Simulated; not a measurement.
Someone meant to run the program with B3LYP/STO-3G on H2Cl4Ga2, singlet, at the geometry of the source list.

Input for the program:
Input:
```yaml
crystal:
  periodic: [false, false, false]
  atoms:
    - {symbol: Ga, position_ang: [1.33180000, 0.00000000, -0.00000000]}
    - {symbol: Ga, position_ang: [-1.33180000, 0.00000000, 0.00000000]}
    - {symbol: H, position_ang: [0.00000000, 1.28520000, -0.00000000]}
    - {symbol: Cl, position_ang: [2.20760000, -0.00000000, 1.86910000]}
    - {symbol: Cl, position_ang: [1.59454000, 0.00000000, -0.56073000]}
    - {symbol: H, position_ang: [0.00000000, -1.28520000, -0.00000000]}
    - {symbol: Cl, position_ang: [-2.20760000, -0.00000000, 1.86910000]}
    - {symbol: Cl, position_ang: [-2.20760000, -0.00000000, -1.86910000]}
basis:
  gaussian:
    orbitals: STO-3G
hamiltonian:
  xc: b3lyp
```

What the program printed (banner, timings and long lists left out):

```
Functional definition: B3LYP
797 factors; integrals over basis functions are off by at most 1.1e-4 eV
mean field evaluation 1: about -151549.7777 eV, gradient 4.2e2 eV
mean field evaluation 2: about -152157.5659 eV, gradient 1.2e2 eV
mean field evaluation 4: about -152215.4554 eV, gradient 1.4e2 eV
mean field evaluation 8: about -152557.3190 eV, gradient 2.0e1 eV
mean field evaluation 16: about -152559.5816 eV, gradient 4.0e-1 eV
mean field evaluation 32: about -152534.4861 eV, gradient 4.3e1 eV
mean field -152559.58214038 eV, -5606.4612350601 hartree, gradient 4.5e-5 eV, S^2 0.000000; 2 other end points of the search recorded, 0 dependent functions left out
reference -152559.58235924 eV, -5606.4612431033 hartree; 66, 66 occupied and 8, 8 virtual orbitals, 797 factors
Total energy: -152559.58235924 eV, -5606.4612431033 hartree
```

Question: What went wrong, and how is it mended?

Answer: Two atoms were placed far too close. The run ends without an error, but with the wrong result: -5606.46124 Eh against -5626.56878 Eh for the correct input (20.11 Eh). Mend: move them back to a bonding distance.
```diff
-    - {symbol: Cl, position_ang: [1.59454000, 0.00000000, -0.56073000]}
+    - {symbol: Cl, position_ang: [2.20760000, -0.00000000, -1.86910000]}
```
